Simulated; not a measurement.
Reaction (substitution at a C–C bond): `CC(F)OC=N` + `O[SiH](S)S` → `CS[SiH](O)S` + `N=COCF`

Isolated molecules relaxed with PBE0-D4/def2-TZVP; ΔE leaves out vibrations. CCSD(T)/CBS is the MP2 limit (def2-TZVPP, def2-QZVPP) plus CCSD(T) − MP2 in def2-TZVPP, frozen cores. DFT in def2-TZVPP. B3LYP here is the variant with VWN-RPA as its local correlation; programs differ in this. One conformer a species, not always the lowest.

`CC(F)OC=N`:

Z-matrix (Å, degrees):
```
C
C 1 1.499
H 1 1.091 2 109.9
H 1 1.091 2 110.0 3 120.2
H 1 1.090 2 109.5 3 -120.0
F 2 1.373 1 109.6 3 61.3
O 2 1.404 1 108.3 3 -56.4
H 2 1.092 1 114.2 3 -178.8
C 7 1.346 2 117.4 1 -158.3
N 9 1.255 7 123.8 2 2.2
H 9 1.092 7 108.9 2 -178.3
H 10 1.014 9 110.7 7 179.0
```

`O[SiH](S)S`:

Z-matrix (Å, degrees):
```
Si
S 1 2.136
S 1 2.133 2 109.7
O 1 1.636 2 106.5 3 -126.3
H 1 1.475 2 114.5 3 117.9
H 2 1.343 1 94.2 3 -37.4
H 3 1.344 1 94.3 2 -41.2
H 4 0.959 1 118.2 2 59.2
```

`CS[SiH](O)S`:

```xyz
11

C     1.602    0.970   -0.635
S     0.566    0.801    0.850
Si   -0.761   -0.703    0.164
O    -1.854   -0.214   -0.956
S    -1.826   -1.383    1.883
H     1.028    1.375   -1.468
H     2.401    1.666   -0.382
H     2.041    0.013   -0.915
H     0.009   -1.754   -0.537
H    -2.444    0.499   -0.700
H    -0.762   -1.270    2.696
```

`N=COCF`:

Z-matrix (Å, degrees):
```
C
F 1 1.350
O 1 1.397 2 106.3
H 1 1.096 2 108.9 3 119.2
H 1 1.097 2 108.9 3 -119.2
C 3 1.349 1 117.2 2 179.9
N 6 1.258 3 130.3 1 0.0
H 6 1.088 3 109.0 1 -180.0
H 7 1.017 6 114.4 3 0.0
```

| level | ΔE (kJ/mol) | difference from CCSD(T)/CBS |
| --- | --- | --- |
| PBE-D4 | 51.6 | -6.4 |
| ωB97M-V | 60.2 | 2.2 |
| PBE | 52.7 | -5.3 |
| PBE0 | 56.0 | -2.0 |
| B3LYP | 56.4 | -1.6 |
| SCS-MP2/def2-TZVPP | 56.2 | -1.8 |
| CCSD(T)/def2-TZVPP | 58.8 | 0.8 |
| SCS-MP2/def2-QZVPP | 55.7 | -2.3 |
| MP2/CBS(def2) | 56.4 | -1.6 |
| CCSD/CBS(def2) | 59.5 | 1.5 |
| CCSD(T)/CBS | 58.0 | 0 |

Largest T1 diagnostic among the species: 0.013.

From PBE to PBE0 (25 % exact exchange), in def2-TZVPP and without D4, ΔE moves by +3.2 kJ/mol.

CCSD(T)/CBS has its own doubt, a few kJ/mol and more with outer-core shells, so smaller differences from it don't rank the levels.

Wall times of runs on species here (8 to 12 atoms): PBE-D4/def2-TZVPP single point (4 runs), 2.8 to 3.1 s each on 2 to 4 threads; PBE0-D4/def2-TZVPP single point (4 runs), 2.9 to 4.1 s each on 2 to 4 threads; wB97M-V/def2-TZVPP single point (4 runs), 12 to 14 s each on 2 to 4 threads; MP2/def2-QZVPP single point (4 runs), 17 to 37 s each on 2 to 4 threads; PBE0-D4/def2-TZVP vibrational analysis (2 runs), 1.8 to 2.2 min each on 2 threads; CCSD(T)/def2-TZVPP single point (4 runs), 70 s to 5.1 min each on 2 to 4 threads. They ran on Arm Neoverse V1 or Arm Neoverse V2. The hosts were shared, and the program was a development build.
